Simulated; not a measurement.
Values are calculated unless marked as measured or tabulated.
Lr L, 54 electrons, occupied as [Kr] 4d10 4f8. Level of theory: scalar-relativistic Kohn-Sham, PBEsol, spin-polarised, spherical densities, finite nucleus; open shells are filled with parallel spins first (spin-orbit coupling, left out, can overturn this in heavy ions); Fermi nuclear charge, rms radius 5.95 fm (estimated from 0.836 A^(1/3) + 0.57 fm) (a radial shooting solver on a logarithmic mesh with Libxc functionals).

X-ray form factor f0, the Fourier transform of the density (f0(0) = 54):

sin(theta)/lambda (1/angstrom),f0 (electrons)
0.05,53.953
0.1,53.811
0.15,53.577
0.2,53.251
0.25,52.837
0.3,52.337
0.4,51.094
0.5,49.560
0.6,47.777
0.8,43.657
1,39.135
1.25,33.489
1.5,28.370
2,20.765

Time and hardware: the calculation behind this took 0.22 s (wall time) on one thread (processor not recorded).
